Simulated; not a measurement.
A geometry optimisation was started from the structure below. B(Me)3 (intended: SMILES CB(C)C), torsions set: C2-B1-C6-H7 = 0 deg, C2-B1-C10-H11 = -60 deg.

```xyz
13

B     -0.0025     0.0100    -0.0034
C      1.5153    -0.1433    -0.4061
H      1.8969    -1.1440    -0.2108
H      2.1135     0.5290     0.2107
H      1.7290     0.1043    -1.4433
C     -0.5381    -0.6501     1.3264
H      0.2853    -1.1639     1.8240
H     -1.2895    -1.4138     1.1336
H     -0.9510     0.0579     2.0409
C     -0.9852     0.8135    -0.9408
H     -0.7069     1.8531    -1.0972
H     -1.9894     0.8059    -0.5159
H     -1.0773     0.3416    -1.9181
```
Charge 0, spin multiplicity 1.

Level of theory: PBE0/def2-TZVP, restricted as run.

After 22 energy evaluations the energy has fallen by 0.084 eV and the intended bonds are there. The end point (C1): minimum. The set torsions now read 12, -44°.

Final geometry:
Distances (Å): B1–C2 1.569, B1–C6 1.569, B1–C10 1.570, C2–H3 1.094, C2–H4 1.101, C2–H5 1.092, C6–H7 1.092, C6–H8 1.100, C6–H9 1.094, C10–H11 1.095, C10–H12 1.092, C10–H13 1.099; angles (°): C2–B1–C6 120.1, C2–B1–C10 119.6, C6–B1–C10 120.3, B1–C2–H3 113.0, B1–C2–H4 106.5, B1–C2–H5 115.1, H3–C2–H4 105.2, H3–C2–H5 109.4, H4–C2–H5 106.8, B1–C6–H7 115.1, B1–C6–H8 107.2, B1–C6–H9 112.5, H7–C6–H8 107.1, H7–C6–H9 109.3, H8–C6–H9 105.1, B1–C10–H11 111.7, B1–C10–H12 115.4, B1–C10–H13 107.8, H11–C10–H12 109.0, H11–C10–H13 104.8, H12–C10–H13 107.5.

Bonds are judged by distance (1.2 times the sum of covalent radii, 1.32 for bridging hydrogen, 1.5 where pieces are held stiffly; atoms across a flat four-ring of two O, N, S or halogen bridges, and doubly bridged s-block atoms, are not joined).
